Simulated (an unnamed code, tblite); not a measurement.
Oligo(ethylene): gap (eV) at several levels, gas phase, relaxed structures; the unnamed code, xTB through tblite. The structures are stationary points that may keep the symmetry of their start.

```
       species    state         geometry  GFN1-xTB  GFN2-xTB  PBE-D4/def2-TZVP  r2SCAN-D4/def2-TZVP  PBE0-D4/def2-TZVP
    CCCCCCCCCC  singlet  PBE-D4/def2-SVP      8.70     12.13              7.58                 8.54               9.71
  CCCCCCCCCCCC  singlet  PBE-D4/def2-SVP      8.63     12.01              7.32                 8.24               9.45
CCCCCCCCCCCCCC  singlet  PBE-D4/def2-SVP      8.71     12.23              7.37                 8.28               9.49
```

Q: Estimate the column for PBE0-D4/def2-SVP.

A: CCCCCCCCCC 10.35; CCCCCCCCCCCC 10.01; CCCCCCCCCCCCCC 10.10.

Over the 3 species that have every level, the mean is 8.68 at GFN1-xTB, 12.13 at GFN2-xTB, 7.42 at PBE-D4/def2-TZVP, 8.35 at r2SCAN-D4/def2-TZVP, 10.15 at PBE0-D4/def2-SVP, 9.55 at PBE0-D4/def2-TZVP. Orbital gaps grow with the share of exact exchange and aren't one observable across functionals.

The unnamed code was a development build.
